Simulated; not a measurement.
Reaction: HgCl2 (SMILES [Cl][Hg][Cl]) → HgCl2+ (parent SMILES [Cl][Hg][Cl], doublet) + e-
Each species at its own B3LYP-D3(BJ)/def2-TZVP minimum.

Wanted: adiabatic ionisation energy (electronic), in eV. Radicals and triplets start from unrestricted determinants; spin-orbit coupling is neglected. Cores are frozen in correlated methods (noble-gas shells, and filled d and f shells in the p block). Past Kr the def2 sets carry scalar-relativistic core potentials. CBS(X,Y): correlation extrapolated as X^-3, Hartree-Fock from the larger set. A bracket is a step between two methods taken in the basis named. The spin of Cl2Hg+ (parent SMILES [Cl][Hg][Cl], doublet) was assumed, and the state is the lowest solution found for it.

CCSD(T)/CBS(def2-TZVPP,def2-QZVPP) + [CCSDT(Q) - CCSD(T)]/def2-SVP gives 11.44 eV.

**Question.** What does PBE/def2-TZVPD give here, and how do the other levels compare?

**Answer.** PBE gives 10.63 eV, 0.81 eV below it. Differences of the others: r2SCAN/def2-TZVPD -0.61; B3LYP/def2-TZVPD -0.44; PBE0/def2-TZVPD -0.37; wB97M-V/def2-TZVPD 0.09; B2PLYP/def2-TZVPD -0.12; CCSD(T)/CBS(def2-TZVPP,def2-QZVPP) 0.22 eV.
